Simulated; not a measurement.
Reactions of `C=N[SiH2]F`.

Gas-phase electronic energies from the program, PBE0-D4/def2-TZVP geometries. CCSD(T)/CBS adds triple-zeta CCSD(T) − MP2 to the extrapolated MP2 energy (def2 sets, frozen cores). This one scheme is used for every species. def2 core potentials past Kr. For In, Sn, V outer-core shells are correlated without core-valence functions, which leaves a few kJ/mol of doubt a bond. Scalar relativity is left out up to krypton. Each species was taken in one conformer, which may not be the lowest.

Question: Order these by ΔE at CCSD(T)/CBS, lowest first. (An estimate is asked.)
A. `C=N[SiH2]F` + `CO[SiH](O)F` → `CO[SiH](F)O[SiH2]F` + `C=N`
B. `C=N[SiH2]F` + `COC(F)F` → `F[SiH2]F` + `C=NC(F)OC`
C. `C=N[SiH2]F` + `F[SiH](F)S[SiH3]` → `F[SiH2]S[SiH3]` + `C=N[SiH](F)F`
D. `C=N[SiH2]F` + `[CH3][SnH2][F]` → `[CH3][SnH]([F])[SiH2]F` + `C=N`
E. `C=N[SiH2]F` + `O[SiH2]S` → `O[SiH2]S[SiH2]F` + `C=N`
F. `C=N[SiH2]F` + `[CH3][V](=[NH])([F])[Cl]` → `C=N[SiH2]C` + `[NH]=[V]([F])([F])[Cl]`
G. `C=N[SiH2]F` + `C=C[O][InH2]` → `C=CO[SiH2]F` + `C=[N][InH2]`

Answer: B (-105.0 kJ/mol), A (-77.3 kJ/mol), E (-18.5 kJ/mol), C (-4.7 kJ/mol), G (+4.2 kJ/mol), F (+18.7 kJ/mol), D (+37.8 kJ/mol).

Largest T1 diagnostic: 0.031, for `[CH3][V](=[NH])([F])[Cl]`, so its coupled-cluster energy is less sure.

Wall-clock times of runs on species here: PBE0-D4/def2-TZVP vibrational analysis (15 runs), 4.1 s to 8.5 min each. They ran on 2 to 4 threads of various AMD EPYC and Arm Neoverse processors (where recorded), plus one NVIDIA H100 GPU for 2 of the runs. Some shared hosts and GPUs; development build.
